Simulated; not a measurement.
Coupled-cluster diagnostics for the cluster YC4⁺.

Geometry of the singlet (B3LYP-D4/def2-SVP):

```xyz
5

Y    -1.3807    0.0841    0.5570
C     0.7847   -0.6675   -0.0040
C    -0.2042    1.5304   -0.6833
C     0.6332    0.5812   -0.5680
C     0.1670   -1.5281    0.6983
```

In the def2 sets Y takes a core potential; there is no spin–orbit coupling. Correlated methods freeze 4 core orbitals; core or outer-core shells of Y are correlated, in sets that lack core-valence functions. No other spin state of charge 1 was run. The structure comes from a short search, and lower isomers may exist.

**Question.** Estimate the CCSD(T) correlation energy, the shares of MP2 and (T), T1 and the reference's ⟨S²⟩ for: charge 1, singlet, own geometry in def2-TZVPP; and the rough time on 4 threads of Intel Xeon Platinum 8259CL on a shared host.

**Answer.** 
```tsv
state	basis	correlation (eV)	MP2 share (%)	(T) share (%)	T1	⟨S²⟩ (pure)	wall time	remarks
charge 1, singlet, own geometry	def2-TZVPP	-23.765	94.5	6.3	0.020	0.00 (0.00)	37 s	restricted SCF unstable
```
Customary marks for T1 are 0.02 (closed shells), 0.045 (open shells) and about 0.05 (3d metals). T1 exceeds 0.02 in 1 of 1 rows and 0.045 in 0; the higher it lies, the less the single-reference result can be trusted.
